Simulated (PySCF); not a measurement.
# What builds the third ionisation energy along the noble gases

Calculated with PySCF 2.14 from differences of total energies of unrestricted determinants, without spin-orbit coupling. Each column adds one step, in eV (sums use unrounded values): valence MP2, valence CCSD, valence triples, then the next inner shell at CCSD(T) (Ne 1s, Ar 2s 2p, Kr 3s 3p 3d, Xe 4s 4p 4d, Rn 5s 5p 5d). References (NIST) marked * lie between the lowest fine-structure levels; the others compare directly ((s) semi-empirical, (t) theoretical).

| element | UHF | + MP2 | + CCSD | + (T) | + inner shell | sum | reference |
| --- | --- | --- | --- | --- | --- | --- | --- |
| Ne [He] 2s2 2p4 → [He] 2s2 2p3 (aug-cc-pwCVDZ, non-relativistic) | 61.655 | 0.817 | -0.003 | 0.015 | 0.020 | 62.503 | 63.423 * |
| Ar [Ne] 3s2 3p4 → [Ne] 3s2 3p3 (aug-cc-pwCVDZ, non-relativistic) | 39.314 | 0.520 | 0.013 | 0.015 | 0.010 | 39.871 | 40.735 ± 0.012 (s) * |
| Kr [Ar] 3d10 4s2 4p4 → [Ar] 3d10 4s2 4p3 (aug-cc-pwCVDZ-PP with ECP10MDF, ECP) | 34.260 | 0.457 | 0.024 | 0.012 | 0.082 | 34.835 | 35.838 ± 0.02 * |
| Xe [Kr] 4d10 5s2 5p4 → [Kr] 4d10 5s2 5p3 (aug-cc-pwCVDZ-PP with ECP28MDF, ECP) | 29.272 | 0.394 | 0.029 | 0.011 | 0.099 | 29.805 | 31.05 ± 0.04 (s) * |
| Rn [Xe] 4f14 5d10 6s2 6p4 → [Xe] 4f14 5d10 6s2 6p3 (aug-cc-pwCVDZ-PP with ECP60MDF, ECP) | 27.440 | 0.396 | 0.044 | 0.009 | 0.109 | 27.998 | 29.4 ± 1 (s) * |

Double-zeta sets recover only part of the correlation energy.

What remains against the references is mostly basis incompleteness and, for starred values, spin-orbit coupling.

Task: What share of the correlation contribution for Rn comes from the inner shell?

Result: The four steps add to 0.558 eV, of which the inner shell gives 0.109 eV, or 20 %.
